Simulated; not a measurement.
Results of a calculation; reference values are marked as such.
Species: Sn11+. Configuration: [Kr] 4d1 5d2 (not the ground configuration).

Code: a radial shooting solver on a logarithmic mesh with Libxc functionals. Model: Dirac Kohn-Sham, PBE, spin-unpolarised, spherical densities, finite nucleus; open shells fill j = l - 1/2 first; Fermi nuclear charge, rms radius 4.6519 fm.

Energy parts (eV):
total: -166839.328
kinetic: 175766.597
electron-nucleus: -395444.352
Hartree: 57081.962
exchange-correlation: -4243.535

Orbitals (lengths in bohr, moments of r in powers of bohr; r(max) is where P^2 peaks):
| orbital | occ. | eigenvalue (eV) | r(max) | <r^2> | <r^4> |
|---|---|---|---|---|---|
| 1s1/2 | 2 | -29248.31 | 0.01877 | 0.001143 | 3.407e-06 |
| 2s1/2 | 2 | -4632.500 | 0.1062 | 0.01850 | 0.0005903 |
| 2p1/2 | 2 | -4344.331 | 0.08180 | 0.01375 | 0.0003806 |
| 2p3/2 | 4 | -4113.665 | 0.08632 | 0.01505 | 0.0004472 |
| 3s1/2 | 2 | -1092.454 | 0.3071 | 0.1306 | 0.02598 |
| 3p1/2 | 2 | -975.6341 | 0.2934 | 0.1253 | 0.02509 |
| 3p3/2 | 4 | -933.0934 | 0.3036 | 0.1336 | 0.02842 |
| 3d3/2 | 4 | -727.5056 | 0.2482 | 0.1140 | 0.02381 |
| 3d5/2 | 6 | -718.6657 | 0.2511 | 0.1164 | 0.02475 |
| 4s1/2 | 2 | -357.7160 | 0.7235 | 0.6612 | 0.6223 |
| 4p1/2 | 2 | -316.1137 | 0.7401 | 0.7076 | 0.7263 |
| 4p3/2 | 4 | -306.6939 | 0.7601 | 0.7439 | 0.8012 |
| 4d3/2 | 1 | -238.0214 | 0.7935 | 0.8594 | 1.120 |
| 4d5/2 | 0 | -236.3141 | 0.7995 | 0.8714 | 1.151 |
| 5d3/2 | 2 | -120.0034 | 1.755 | 3.531 | 17.20 |
| 5d5/2 | 0 | -119.4628 | 1.764 | 3.564 | 17.52 |

The highest occupied level is 5d3/2 at -120.00 eV. The configuration is held as typed, so some empty levels lie below it. Summed over all electrons, <r^2> = 15.96 bohr^2, which gives a Langevin (diamagnetic) susceptibility term of -12.6 x 10^-6 cm^3/mol. The electron density at the nucleus is 1.912e+05 e/bohr^3.

Cost: the run behind this needed 0.13 s on one thread (processor not recorded).
